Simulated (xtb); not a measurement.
Relaxation of C5H11Si (intended: SMILES [CH]=C[Si](C)(C)C; every atom displaced at random, sigma 0.10 A). Method: GFN2-xTB as run in xtb 6.7.1.

```bash
xtb start.xyz --gfn 2 --chrg 0 --uhf 1 --ohess vtight --cycles 600 --iterations 500
```

```xyz
17

C     -2.698185    -0.011173    -0.432744
C     -1.840474     0.602103    -0.087540
Si     0.092047    -0.100538     0.051651
C      0.634738     1.006530     1.464715
C      0.225859    -1.807124     0.228381
C      0.987345     0.740458    -1.299283
H     -2.783355    -1.224214    -0.957290
H     -2.022564     1.556043     0.171471
H      1.914332     0.999639     1.611617
H      0.738616     0.585134     2.457953
H      0.327793     1.993812     1.612983
H     -0.190141    -2.049329     1.278727
H     -0.126855    -2.194263    -0.545669
H      1.342805    -2.179914     0.251925
H      0.745215     1.549136    -1.756868
H      2.154019     0.437870    -1.590246
H      0.498433     0.095612    -2.459844
```

Output:

```
   -------------------------------------------------
          |                Calculation Setup                |
           -------------------------------------------------

          program call               : xtb start.xyz --gfn 2 --chrg 0 --uhf 1 --ohess vtight --cycles 600 --iterations 500
          coordinate file            : start.xyz


molecular fragmentation (1/2 indicates fragments):
11111111111111112
# atoms in fragment 1/2:    16     1
 fragment masses (1/2) :       98.22        1.01
CMA distance (Bohr)    :   4.923
constraining FC (au)   :  0.0500

           -------------------------------------------------
          |                 G F N 2 - x T B                 |
           -------------------------------------------------

        Reference                      10.1021/acs.jctc.8b01176
      * Hamiltonian:
        H0-scaling (s, p, d)           1.850000    2.230000    2.230000
        zeta-weighting                 0.500000
      * Dispersion:
        s8                             2.700000
        a1                             0.520000
        a2                             5.000000
        s9                             5.000000
      * Repulsion:
        kExp                           1.500000    1.000000
        rExp                           1.000000
      * Coulomb:
        alpha                          2.000000
        third order                    shell-resolved
        anisotropic                    true
        a3                             3.000000
        a5                             4.000000
        cn-shift                       1.200000
        cn-exp                         4.000000
        max-rad                        5.000000


          ...................................................
          :                      SETUP                      :
          :.................................................:
          :  # basis functions                  41          :
          :  # atomic orbitals                  40          :
          :  # shells                           24          :
          :  # electrons                        35          :
          :  max. iterations                   500          :
          :  Hamiltonian                  GFN2-xTB          :
          :  restarted?                      false          :
          :  GBSA solvation                  false          :
          :  PC potential                    false          :
          :  electronic temp.          300.0000000     K    :
          :  accuracy                    1.0000000          :
          :  -> integral cutoff          0.2500000E+02      :
          :  -> integral neglect         0.1000000E-07      :
          :  -> SCF convergence          0.1000000E-05 Eh   :
          :  -> wf. convergence          0.1000000E-03 e    :
          :  Broyden damping             0.4000000          :
          :  net charge                          0          :
          :  unpaired electrons                  1          :
          ...................................................

 iter      E             dE          RMSdq      gap      omega  full diag
   1    -18.0234727 -0.180235E+02  0.408E+00    3.20       0.0  T
   2    -18.0970402 -0.735675E-01  0.234E+00    2.62       1.0  T
   3    -18.0971159 -0.756664E-04  0.154E+00    3.36       1.0  T
   4    -18.1189807 -0.218647E-01  0.570E-01    2.95       1.0  T
   5    -18.1215893 -0.260862E-02  0.205E-01    3.08       1.0  T
   6    -18.1218151 -0.225768E-03  0.109E-01    3.05       1.0  T
   7    -18.1218676 -0.525006E-04  0.541E-02    3.07       1.0  T
   8    -18.1218734 -0.586156E-05  0.253E-02    3.07       1.0  T
   9    -18.1218743 -0.840688E-06  0.905E-03    3.07       2.7  T
  10    -18.1218743 -0.886946E-07  0.514E-03    3.07       4.7  T
  11    -18.1218744 -0.115167E-07  0.142E-03    3.07      17.1  T
  12    -18.1218744 -0.347721E-08  0.476E-04    3.07      51.0  T
  13    -18.1218744 -0.267711E-09  0.226E-04    3.07     107.3  T

   *** convergence criteria satisfied after 13 iterations ***

         #    Occupation            Energy/Eh            Energy/eV
      -------------------------------------------------------------
         1        2.0000           -0.7476483             -20.3445
       ...           ...                  ...                  ...
        12        2.0000           -0.4339534             -11.8085
        13        2.0000           -0.4279233             -11.6444
        14        2.0000           -0.4226942             -11.5021
        15        2.0000           -0.4162084             -11.3256
        16        2.0000           -0.4120540             -11.2126
        17        2.0000           -0.4011924             -10.9170
        18        1.0000           -0.2731880              -7.4338 (HOMO)
        19                         -0.1605288              -4.3682 (LUMO)
        20                         -0.1482403              -4.0338
[...]
     3  14 Si       6   6 C                                       1.9086008 (max)
     2   6 C        8   1 H                                       1.0840108 (min)
     4   6 C        9   1 H                                       1.0862523
     4   6 C       10   1 H                                       1.0858130
     4   6 C       11   1 H                                       1.0858776
     5   6 C       12   1 H                                       1.0856295
     5   6 C       13   1 H                                       1.0856102
     5   6 C       14   1 H                                       1.0862141
     6   6 C       15   1 H                                       1.0858602
     6   6 C       16   1 H                                       1.0862399
     6   6 C       17   1 H                                       1.0857886

 * 3 distinct bonds (by element types)

   Z      Z             #   av. dist./Å        max./Å        min./Å
Refinement of some symmetry elements was terminated before convergence was reached.
Some symmetry elements may remain unidentified.
Molecule has no symmetry elements
It seems to be the C1 point group
   1 H    6 C          10     1.0857296     1.0862523     1.0840108
   6 C    6 C           1     1.2867902     1.2867902     1.2867902
   6 C   14 Si          3     1.9071564     1.9086008     1.9043293

           -------------------------------------------------
          |               Frequency Printout                |
           -------------------------------------------------
 projected vibrational frequencies (cm⁻¹)
eigval :       -0.00    -0.00    -0.00     0.00     0.00     0.00
eigval :       36.83    95.34   108.01   114.67   126.57   138.82
eigval :      173.53   187.97   190.66   311.14   533.88   553.49
eigval :      664.12   736.04   742.69   782.19   790.13   792.05
eigval :      806.62   855.08   857.88   867.62   917.09  1148.03
eigval :     1370.31  1370.55  1374.71  1481.28  1484.80  1486.20
eigval :     1487.24  1487.47  1492.45  1705.82  2977.93  3033.36
eigval :     3033.74  3039.00  3040.02  3042.37  3042.64  3042.80
eigval :     3047.77  3048.32  3146.42
 reduced masses (amu)
   1:  9.82   2: 11.93   3: 12.40   4: 13.46   5: 12.81   6: 14.29   7:  7.83   8:  1.07
   9:  1.49  10:  1.32  11:  9.76  12:  8.51  13: 10.40  14: 12.03  15: 11.92  16: 12.15
  17:  6.96  18: 11.30  19: 13.23  20: 12.31  21: 11.67  22:  2.61  23:  3.15  24:  3.16
  25:  3.80  26:  8.18  27:  8.94  28:  6.94  29:  2.20  30:  2.54  31:  3.05  32:  3.07
  33:  2.99  34:  1.61  35:  1.60  36:  1.60  37:  1.59  38:  1.59  39:  1.59  40: 11.42
  41:  1.83  42:  1.79  43:  1.79  44:  1.66  45:  1.87  46:  1.81  47:  1.67  48:  1.74
  49:  1.55  50:  1.70  51:  1.99
 IR intensities (km·mol⁻¹)
   1:  0.05   2:  0.37   3:  0.24   4:  0.17   5:  0.15   6:  0.18   7:  0.02   8:  0.06
   9:  0.12  10:  0.22  11:  1.33  12:  1.05  13:  3.95  14:  8.70  15:  6.49  16:  4.17
  17:  2.19  18: 16.78  19: 30.24  20: 19.59  21: 14.81  22:  0.01  23: 18.95  24:  3.91
  25:126.49  26:172.64  27:212.41  28:204.17  29: 62.77  30:  9.99  31: 12.84  32: 14.30
  33:  1.10  34:  0.07  35:  0.09  36:  0.03  37:  0.34  38:  0.69  39:  0.28  40:  6.24
  41: 29.57  42:  2.37  43:  3.61  44: 73.93  45:  3.58  46: 25.34  47: 18.10  48: 12.22
  49: 44.71  50: 57.87  51: 48.93
 Raman intensities (Ä⁴*amu⁻¹)
   1:  0.00   2:  0.00   3:  0.00   4:  0.00   5:  0.00   6:  0.00   7:  0.00   8:  0.00
   9:  0.00  10:  0.00  11:  0.00  12:  0.00  13:  0.00  14:  0.00  15:  0.00  16:  0.00
  17:  0.00  18:  0.00  19:  0.00  20:  0.00  21:  0.00  22:  0.00  23:  0.00  24:  0.00
  25:  0.00  26:  0.00  27:  0.00  28:  0.00  29:  0.00  30:  0.00  31:  0.00  32:  0.00
  33:  0.00  34:  0.00  35:  0.00  36:  0.00  37:  0.00  38:  0.00  39:  0.00  40:  0.00
  41:  0.00  42:  0.00  43:  0.00  44:  0.00  45:  0.00  46:  0.00  47:  0.00  48:  0.00
  49:  0.00  50:  0.00  51:  0.00
 output can be read by thermo (or use thermo option).
 writing <g98.out> molden fake output.
 recommended (thermochemical) frequency scaling factor: 1.0
           -------------------------------------------------
          |             Thermodynamic Functions             |
           -------------------------------------------------

c1  symmetry found (for desy threshold:  0.10E+00) used in thermo

          ...................................................
          :                      SETUP                      :
          :.................................................:
          :  # frequencies                          45      :
          :  # imaginary freq.                       0      :
          :  linear?                             false      :
          :  only rotor calc.                    false      :
          :  symmetry                               c1      :
          :  rotational number                       1      :
          :  scaling factor                  1.0000000      :
          :  rotor cutoff                   50.0000000 cm⁻¹ :
          :  imag. cutoff                  -20.0000000 cm⁻¹ :
          :.................................................:

    mode    ω/cm⁻¹     T·S(HO)/kcal·mol⁻¹    T·S(FR)/kcal·mol⁻¹   T·S(vib)
   ------------------------------------------------------------------------
       1     36.83    -1.61675 ( 22.75%)    -1.14650 ( 77.25%)    -1.25347
       2     95.34    -1.05765 ( 92.97%)    -0.86511 (  7.03%)    -1.04411
       3    108.01    -0.98520 ( 95.61%)    -0.82819 (  4.39%)    -0.97831
       4    114.67    -0.95059 ( 96.51%)    -0.81047 (  3.49%)    -0.94570
       5    126.57    -0.89372 ( 97.62%)    -0.78124 (  2.38%)    -0.89105
       6    138.82    -0.84081 ( 98.34%)    -0.75389 (  1.66%)    -0.83937
       7    173.53    -0.71464 ( 99.32%)    -0.68780 (  0.68%)    -0.71446
       8    187.97    -0.67017 ( 99.50%)    -0.66413 (  0.50%)    -0.67014
       9    190.66    -0.66231 ( 99.53%)    -0.65992 (  0.47%)    -0.66230
   ------------------------------------------------------------------------

   temp. (K)  partition function   enthalpy   heat capacity  entropy
                                   cal/mol     cal/K/mol   cal/K/mol   J/K/mol
 298.15  VIB  0.412E+04             4955.592     28.552     31.845
         ROT  0.254E+06              888.752      2.981     27.711
         INT  0.105E+10             5844.344     31.533     59.556
         TR   0.956E+27             1481.254      4.968     39.677
         TOT                        7325.5982    36.5008    99.2333   415.1921

       T/K    H(0)-H(T)+PV         H(T)/Eh          T*S/Eh         G(T)/Eh
   ------------------------------------------------------------------------
    298.15    0.116741E-01    0.150108E+00    0.471489E-01    0.102960E+00
   ------------------------------------------------------------------------

         :::::::::::::::::::::::::::::::::::::::::::::::::::::
         ::                  THERMODYNAMIC                  ::
         :::::::::::::::::::::::::::::::::::::::::::::::::::::
         :: total free energy         -17.786699961237 Eh   ::
         ::.................................................::
         :: total energy              -17.889659483991 Eh   ::
         :: zero point energy           0.138434381036 Eh   ::
         :: G(RRHO) w/o ZPVE           -0.035474858282 Eh   ::
         :: G(RRHO) contrib.            0.102959522754 Eh   ::
         :::::::::::::::::::::::::::::::::::::::::::::::::::::

optimized geometry written to: xtbopt.xyz


           -------------------------------------------------
          | TOTAL ENERGY              -17.889659483991 Eh   |
          | TOTAL ENTHALPY            -17.739551019131 Eh   |
          | TOTAL FREE ENERGY         -17.786699961237 Eh   |
          | GRADIENT NORM               0.000044111836 Eh/α |
          | HOMO-LUMO GAP               2.543365552110 eV   |
           -------------------------------------------------
```

Outcome: the intended bonds are there; minimum. This xTB method has no spin polarisation; the multiplicity only sets the occupations. Another start of this set ends 96.5 kJ/mol lower at this level (bonds 4 C–C, 10 C–H, 1 C–Si, 1 H–Si; C1). Bonds are judged by distance (1.2 times the sum of covalent radii, 1.32 for bridging hydrogen, 1.5 where pieces are held stiffly; atoms across a flat four-ring of two O, N, S or halogen bridges, and doubly bridged s-block atoms, are not joined).
